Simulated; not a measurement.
Question: Species: Np VII. Configuration: [Hg] 5f1 6p5 7f1 (not the ground configuration). Method: Dirac Kohn-Sham, BLYP, spin-unpolarised, spherical densities, finite nucleus; open shells fill j = l - 1/2 first; Fermi nuclear charge, rms radius 5.7436 fm; computed with a radial shooting solver on a logarithmic mesh with Libxc functionals. Some entries of the table are withheld. Estimate them.

orbital,occ.,eigenvalue (hartree),<1/r> (bohr^-1)
1s1/2,2,-4366.933,124.8
2s1/2,2,-821.6228,31.65
2p1/2,2,-793.5729,31.64
2p3/2,4,-645.1281,23.08
3s1/2,2,(1),11.51
3p1/2,2,-197.6057,11.42
3p3/2,4,-163.3077,9.159
3d3/2,4,-142.5167,(2)
3d5/2,6,-135.5973,(3)
4s1/2,2,-56.37737,4.936
4p1/2,2,-50.47890,4.829
4p3/2,4,-41.48225,4.050
4d3/2,4,-32.02142,3.872
4d5/2,6,-30.37137,3.713
4f5/2,6,-17.93499,3.451
4f7/2,8,-17.50053,3.391
5s1/2,2,-15.03633,2.204
5p1/2,2,(4),2.096
5p3/2,4,(5),1.809
5d3/2,4,-7.08597,(6)
5d5/2,6,-6.75346,(7)
6s1/2,2,-4.59601,0.9934
6p1/2,2,-3.83763,0.9104
6p3/2,3,-3.36488,0.8046
5f5/2,1,-3.03782,1.127
5f7/2,0,-2.98841,1.109
7f5/2,1,-0.84574,(8)
7f7/2,0,-0.84158,(9)

Answer: 
(1) 3s1/2 eigenvalue (hartree): -210.5687
(2) 3d3/2 <1/r> (bohr^-1): 9.062
(3) 3d5/2 <1/r> (bohr^-1): 8.610
(4) 5p1/2 eigenvalue (hartree): -12.71262
(5) 5p3/2 eigenvalue (hartree): -10.52925
(6) 5d3/2 <1/r> (bohr^-1): 1.598
(7) 5d5/2 <1/r> (bohr^-1): 1.540
(8) 7f5/2 <1/r> (bohr^-1): 0.2678
(9) 7f7/2 <1/r> (bohr^-1): 0.2672

The run behind this took 0.3 s on one thread (processor not recorded).
